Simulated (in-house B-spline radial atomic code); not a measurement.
Inner-shell binding energies (edges) and X-ray emission energies of free atoms and ions, as differences of relaxed hole-state energies with first-order Breit, QED and recoil terms, without correlation or multiplet splittings, in NIST's listed ground configurations. For neutral atoms such line energies lie within some 1 to 5 eV of tabulated X-ray lines (up to 20 eV for the heaviest). K = 1s, L1 = 2s, L3 = 2p3/2. A dash marks a subshell that is part filled or wasn't run, or a line left out. Computed with a B-spline radial code for spherical atoms: Dirac-Hartree-Fock, average of the configuration, finite nuclei.

| ion | configuration | K edge (eV) | L1 edge (eV) | K-L3 (eV) |
| --- | --- | --- | --- | --- |
| Ac | [Rn] 6d1 7s2 | 106759 | 19859.5 | 90881.3 |
| Th+ | [Rn] 6d1 7s2 | 109659 | 20494.7 | 93342.1 |
| Pa2+ | [Rn] 5f2 6d1 | 112612 | 21132.9 | 95863 |
| U3+ | [Rn] 5f3 | 115622 | 21794.4 | 98425.2 |

Run times: 16 timed runs behind this needed 1.8 to 3.5 s of wall time each (median 2.2 s), on one thread (processor not recorded).
